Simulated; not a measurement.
Isolated molecules relaxed with PBE0-D4/def2-TZVP; ΔE leaves out vibrations. CCSD(T)/CBS adds triple-zeta CCSD(T) − MP2 to the extrapolated MP2 energy (def2 sets, frozen cores). DFT in def2-TZVPP. For Ge outer-core shells are correlated without core-valence functions, which leaves a few kJ/mol of doubt a bond. Scalar relativity is left out up to krypton. One conformer a species, not always the lowest.

`CO[SiH2][GeH3]` + CH₃NH₂ → `CN[SiH2]OC` + GeH₄  (cleavage of the Si–Ge bond)

```json
{"level": "B2PLYP", "ΔE (kJ/mol)": "-60.9"}
{"level": "MP2/CBS(def2)", "ΔE (kJ/mol)": "-63.0"}
```

(1) What does CCSD(T)/CBS give? (Estimate.)

Largest T1 diagnostic among the species: 0.012.

Answers

(1) The calculation gave: -58.0 kJ/mol. The listed levels differ from it by -2.9, -5.0 kJ/mol.

In def2-TZVPP, CCSD(T) changes the Hartree–Fock value by +9.1 kJ/mol (the triples alone add +0.6 kJ/mol) and MP2 changes it by +4.0 kJ/mol. From PBE to PBE0 (25 % exact exchange), in def2-TZVPP and without D4, ΔE moves by −4.6 kJ/mol.

CCSD(T)/CBS has its own doubt, a few kJ/mol and more with outer-core shells, so smaller differences from it don't rank the levels.

Wall times of runs on species here: PBE0-D4/def2-TZVP vibrational analysis (3 runs), 17 s to 2.8 min each. They ran on 2 to 4 threads of Arm Neoverse V1 (where recorded). Some shared hosts; development build.
